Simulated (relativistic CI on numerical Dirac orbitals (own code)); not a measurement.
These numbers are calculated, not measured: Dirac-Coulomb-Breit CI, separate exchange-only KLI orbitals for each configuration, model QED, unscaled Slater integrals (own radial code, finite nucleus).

Configurations in the expansion (outside the closed core [Ne]): 3s2 3p6 3d8, 3s2 3p5 3d9, 3s2 3p4 3d10, 3s 3p6 3d9, 3p6 3d10, 3s2 3p6 3d7 4s, 3s 3p5 3d10, 3s2 3p6 3d7 4p, 3s2 3p6 3d7 4d, 3s2 3p4 3d9 4s, 3s2 3p5 3d8 4s, 3s2 3p6 3d7 4f, 3s2 3p6 3d6 4s2, 3s2 3p4 3d9 4p, 3s2 3p6 3d6 4s 4p, 3s2 3p5 3d8 4p, 3s2 3p4 3d9 4d, 3s2 3p6 3d6 4s 4d, 3s2 3p6 3d7 5s, 3s2 3p6 3d6 4p2, 3s2 3p5 3d7 4s2, 3s2 3p5 3d8 4d, 3s 3p5 3d9 4s, 3s2 3p6 3d7 5p, 3s2 3p5 3d8 4f, 3s2 3p6 3d6 4p 4d, 3s2 3p5 3d7 4s 4p, 3s2 3p6 3d7 5d, 3s 3p5 3d9 4p, 3s 3p6 3d8 4s, 3s2 3p6 3d7 5f, 3s2 3p6 3d7 5g, 3s 3p5 3d9 4d, 3s2 3p4 3d8 4s2, 3s 3p6 3d8 4p, 3s2 3p6 3d7 6s. Levels of other configurations are missing.

At this charge energies of transitions that change n are usually good to better than 1 %, and those within a shell (Δn = 0) to a few per cent.

Outline of the computed level scheme of Fl LXXXIX. Lowest level of each configuration: 3s2 3p6 3d8 3F_4 at 0.00 eV; 3s2 3p5 3d9 3F°_4 at 1175.51 eV; 3s2 3p4 3d10 3P_2 at 2407.65 eV; 3s2 3p6 3d7 4s 5F_5 at 4195.31 eV; 3s2 3p6 3d7 4p 3F°_4 at 4396.83 eV; 3s 3p6 3d9 3D_3 at 4737.99 eV.

Some strong electric-dipole decays among the lowest 45 levels: 3s 3p6 3d9 3D_3 → 3s2 3p5 3d9 3F°_4 (2.1e+14 s⁻¹); 3s2 3p5 3d9 3F°_3 → 3s2 3p6 3d8 1G_4 (2.0e+14 s⁻¹); 3s2 3p5 3d9 3P°_2 → 3s2 3p6 3d8 3P_2 (1.1e+14 s⁻¹); 3s2 3p5 3d9 3P°_2 → 3s2 3p6 3d8 3F_3 (9.2e+13 s⁻¹); 3s 3p6 3d9 3D_3 → 3s2 3p5 3d9 3D°_3 (8.8e+13 s⁻¹); 3s2 3p5 3d9 3F°_3 → 3s2 3p6 3d8 3F_3 (7.8e+13 s⁻¹); 3s2 3p5 3d9 3F°_3 → 3s2 3p6 3d8 3P_2 (2.2e+13 s⁻¹); 3s2 3p4 3d10 3P_2 → 3s2 3p5 3d9 3D°_3 (1.5e+13 s⁻¹).

LS names give the leading component of a level, which can be under half, so a name can repeat, a term be missing and a line seem to break the LS rules.

The run behind this took 16 s of wall time on one thread (processor not recorded).
